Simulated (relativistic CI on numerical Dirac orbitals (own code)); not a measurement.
# Calculated levels, Mc LXXX

Calculated at this level of theory: Dirac-Coulomb-Breit CI, separate exchange-only KLI orbitals for each configuration, model QED, unscaled Slater integrals (own radial code, finite nucleus).

Configurations in the expansion (outside the closed core [Ar] 3d10): 4s²4p⁶, 4s²4p⁵4d, 4s²4p⁵4f, 4s4p⁶4d, 4s4p⁶4f, 4s²4p⁵5s, 4s²4p⁵5p, 4p⁶4d4f, 4s²4p⁵5d, 4s4p⁶5s, 4s²4p⁵5f, 4s²4p⁵5g, 4s4p⁶5p, 4s²4p⁵6s, 4p⁶4f5s, 4s4p⁶5d, 4s²4p⁵6p, 4s4p⁶5f, 4s²4p⁵6d, 4s4p⁶5g, 4s²4p⁵6f, 4p⁶4d², 4p⁵4d³, 4p⁵4d²4f, 4p⁵4d²5s, 4p⁵4d²5p, 4p⁶4f², 4p⁵4d4f², 4p⁵4f³, 4p⁵4f²5s, 4p⁵4f²5p, 4p⁶4d5s, 4p⁵4d4f5s, 4p⁵4d5s², 4p⁵4d5s5p. Double excitations out of closed p, d and f shells are left out; levels of such configurations are missing from the list, as are those of other unlisted configurations, and high levels can miss mixing partners. These lack a partner that the ground configuration has and come out too high: 4s²4p⁵5d, 4s²4p⁵5f, 4s²4p⁵5g, 4s²4p⁵6s, 4s²4p⁵6p.

```
No.  Configuration  Term  J   E (Ry)    %       jj configuration (%)
  1         4s²4p⁶    ¹S  0    0.000  100               closed (100)
  2       4s²4p⁵4d   ³P°  0   22.383  100        4p3/2^3 4d3/2 (100)
  3       4s²4p⁵4d   ³P°  1   23.262   60         4p3/2^3 4d3/2 (99)
  4       4s²4p⁵4d   ³F°  3   23.396   54        4p3/2^3 4d3/2 (100)
  5       4s²4p⁵4d   ³D°  2   23.617   53        4p3/2^3 4d3/2 (100)
  6       4s²4p⁵4d   ³F°  4   36.729  100        4p3/2^3 4d5/2 (100)
  7       4s²4p⁵4d   ¹D°  2   37.086   47        4p3/2^3 4d5/2 (100)
  8       4s²4p⁵4d   ³D°  3   37.798   71        4p3/2^3 4d5/2 (100)
  9       4s²4p⁵4d   ¹P°  1   40.229   59         4p3/2^3 4d5/2 (99)
 10       4s²4p⁵4f    ³D  1   63.296  100        4p3/2^3 4f5/2 (100)
 11       4s²4p⁵4f    ³G  4   63.976   54        4p3/2^3 4f5/2 (100)
 12       4s²4p⁵4f    ³D  2   64.127   51         4p3/2^3 4f5/2 (98)
 13       4s²4p⁵4f    ³F  3   64.463   51        4p3/2^3 4f5/2 (100)
 14       4s²4p⁵4f    ³G  5   68.136  100        4p3/2^3 4f7/2 (100)
 15       4s²4p⁵4f    ¹F  3   68.610   44        4p3/2^3 4f7/2 (100)
 16       4s²4p⁵4f    ³F  4   69.082   71        4p3/2^3 4f7/2 (100)
 17       4s²4p⁵4f    ¹D  2   69.103   62         4p3/2^3 4f7/2 (98)
 18       4s²4p⁵4d   ³F°  2  103.478   74  4p1/2 4p3/2^4 4d3/2 (100)
 19       4s²4p⁵4d   ³D°  1  106.007   48  4p1/2 4p3/2^4 4d3/2 (100)
 20       4s²4p⁵4d   ³P°  2  117.456   47  4p1/2 4p3/2^4 4d5/2 (100)
 21       4s²4p⁵4d   ³F°  3  117.787   44  4p1/2 4p3/2^4 4d5/2 (100)
 22        4s4p⁶4d    ³D  1  121.977  100             4s 4d3/2 (100)
 23        4s4p⁶4d    ³D  2  122.507   65             4s 4d3/2 (100)
 24        4s4p⁶4d    ³D  3  135.653   99              4s 4d5/2 (99)
 25        4s4p⁶4d    ¹D  2  136.772   65              4s 4d5/2 (99)
 26       4s²4p⁵4f    ³G  3  144.220   73  4p1/2 4p3/2^4 4f5/2 (100)
 27       4s²4p⁵4f    ³F  2  145.239   44   4p1/2 4p3/2^4 4f5/2 (99)
 28       4s²4p⁵4f    ³D  3  148.905   53   4p1/2 4p3/2^4 4f7/2 (99)
 29       4s²4p⁵4f    ³G  4  148.981   41  4p1/2 4p3/2^4 4f7/2 (100)
 30       4s²4p⁵5s   ³P°  2  149.543  100           4p3/2^3 5s (100)
```

Energies count from the lowest computed level; ° marks odd parity. Filled j subshells are mostly left out of the jj labels.

The mean weight of the leading LS term, summed over parents, in these 30 levels is 68 %, and that of the leading jj configuration (from the same eigenvectors) 100 %, so jj coupling describes them better and the LS labels are nominal.

At this charge energies of transitions that change n are usually good to better than 1 %, and those within a shell (Δn = 0) to a few per cent.

LS names give the leading component of a level, which can be under half, so a name can repeat, a term be missing and a line seem to break the LS rules.

Timing: the calculation behind this took 5 s on one thread of Intel Xeon 6975P-C (Granite Rapids). The host was shared with other jobs.
